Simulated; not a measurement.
Reactions of CH$_{6}$SSi$_{2}$, SMILES `C[SiH]1[SiH2]S1`.

Program: an electronic-structure code. Geometries: PBE0-D4/def2-TZVP. ΔE: electronic, gas phase. CCSD(T)/CBS adds triple-zeta CCSD(T) − MP2 to the extrapolated MP2 energy (def2 sets, frozen cores). Functionals use def2-TZVPP. For Br, Ge, Se outer-core shells are correlated without core-valence functions, which leaves a few kJ/mol of doubt a bond. Scalar relativity is left out up to krypton. One conformer a species, not always the lowest.

```tsv
reaction	HF/CBS(def2) (kJ/mol)	MP2/CBS(def2) (kJ/mol)	PBE0-D4 (kJ/mol)
`C[SiH]1[SiH2]S1` + `[F][Al]([Cl])[SeH]` → `C[Se][Al]([F])[Cl]` + `[SiH2]1[SiH2]S1`	55	58	58
`C[SiH]1[SiH2]S1` + `CC[Si]F` → `[SiH2]1[SiH2]S1` + `CC(C)[Si]F`	52	53	53
`C[SiH]1[SiH2]S1` + `[CH3][Ge]([NH2])([OH])[F]` → `C[Si@@H]1S[Si@@H]1N` + `[CH3][GeH]([OH])[F]`	-28	-30	-30
`C[SiH]1[SiH2]S1` + `N#COCO` → `O[SiH]1[SiH2]S1` + `CCOC#N`	-127	-130	-112
`C[SiH]1[SiH2]S1` + `C=C(O)Br` → `C=C(Br)OC` + `[SiH2]1[SiH2]S1`	78	94	90
`C[SiH]1[SiH2]S1` + `Nc1cccnc1` → `N[SiH]1[SiH2]S1` + `Cc1cccnc1`	-76	-69	-54
`C[SiH]1[SiH2]S1` + `CSC(C)F` → `C[Si]1(F)[SiH2]S1` + `CCSC`	-207	-213	-193
```

Task: Give the CCSD(T)/CBS values in the same order. (Estimate.)

Result: The calculation gave: 57, 51, -28, -125, 87, -68, -204 kJ/mol.

Largest T1 diagnostic: 0.014, for `N#COCO`.

Wall times of runs on species here: PBE0-D4/def2-TZVP vibrational analysis (15 runs), 36 s to 3.4 min each. They ran on 2 to 4 threads of various AMD EPYC, Arm Neoverse and Intel Xeon processors (where recorded), plus one NVIDIA H100 GPU for 2 of the runs. Some shared hosts and GPUs; development build.
